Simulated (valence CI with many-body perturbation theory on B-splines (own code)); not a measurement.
# Th XX: one-electron terms

Level of theory: configuration interaction combined with many-body perturbation theory (CI+MBPT): three valence electrons over a frozen Dirac-Fock core [Xe] 4f14, radial functions for each j: 9 s, 9 p, 10 d, 8 f, 5 g, 3 h, 1 i, with the one-electron correlation potential Σ1, the two-electron term Σ2, the three-electron term Σ3, Breit, model QED; selected CI, second order for the rest (own B-spline code, finite nucleus).

No measured spectrum was set against this ion. As an estimate, terms of the open shell hold to 2 to 4 % of their energy, and close levels can change places. Only levels of the ground parity were solved; by the run's estimate the other parity begins above the list, which can be wrong where configurations are misplaced.

These are the spectroscopic orbitals of the CI (the correlating ones are not listed), shaped by the core and the other valence electrons. h is the expectation value of the core's Dirac-Fock operator, without the valence repulsion; Σ1 is computed up to l = 3 at one energy for each symmetry, that of its lowest orbital but kept below the first core excitation, so for empty shells it is not the orbital's own correlation shift; Breit and QED include the response of the core.

| Orbital | h (hartree) | Σ1 (cm⁻¹) | Breit (cm⁻¹) | QED (cm⁻¹) | ⟨r⟩ (bohr) |
| --- | --- | --- | --- | --- | --- |
| 6s1/2 | -14.327 | -14076 | 1898 | 1712 | 1.220 |
| 7s1/2 | -9.1633 | -5231 | 968 | 864 | 1.903 |
| 8s1/2 | -6.3899 | -2662 | 552 | 498 | 2.734 |
| 6p1/2 | -13.318 | -12596 | 2904 | 112 | 1.277 |
| 7p1/2 | -8.6336 | -5056 | 1522 | 59.9 | 1.982 |
| 8p1/2 | -6.0757 | -2653 | 878 | 35.6 | 2.839 |
| 6p3/2 | -12.543 | -9741 | 1388 | 214 | 1.362 |
| 7p3/2 | -8.2308 | -4176 | 752 | 116 | 2.083 |
| 8p3/2 | -5.8375 | -2255 | 512 | 69.6 | 2.958 |
| 5d3/2 | -18.637 | -18154 | 2336 | -426 | 0.8162 |
| 6d3/2 | -10.946 | -7573 | 991 | -126 | 1.473 |
| 7d3/2 | -7.3645 | -3678 | 541 | -65.9 | 2.251 |
| 5d5/2 | -18.293 | -16978 | 1166 | -240 | 0.8344 |
| 6d5/2 | -10.797 | -7458 | 554 | -58.1 | 1.496 |
| 7d5/2 | -7.2838 | -3653 | 317 | -29.6 | 2.277 |
| 5f5/2 | -13.968 | -27606 | 13.8 | -282 | 0.9633 |
| 6f5/2 | -8.9046 | -8110 | 82.3 | -112 | 1.696 |
| 5f7/2 | -13.899 | -24781 | -419 | -227 | 0.9707 |
| 6f7/2 | -8.8679 | -7699 | -120 | -87.0 | 1.705 |
| 5g7/2 | -10.272 |  | -284 | -89.2 | 1.181 |
| 5g9/2 | -10.273 |  | -359 | -83.1 | 1.182 |

Among the shells of the start configuration 5d3, Σ1 is largest in size for 5d3/2, where it is 0.44 % of h.

Lowest root of each symmetry, sizes in configuration state functions:

```csv
J,Parity,Roots,Reference,Variational,Second order,Change by selected CI (cm⁻¹),Change by second order (cm⁻¹)
1/2,even,2,40,3330,9709,-2224,-2
3/2,even,5,71,6454,26900,-2241,-2
5/2,even,5,85,7919,35682,-1517,-2
7/2,even,3,80,7494,30874,-2036,-3
9/2,even,3,68,6649,28612,-2264,-4
11/2,even,1,44,4709,26334,-2445,-4
```

The calculation behind this took 91 s on one thread of Arm Neoverse V1. The host was shared, so the time is rough.
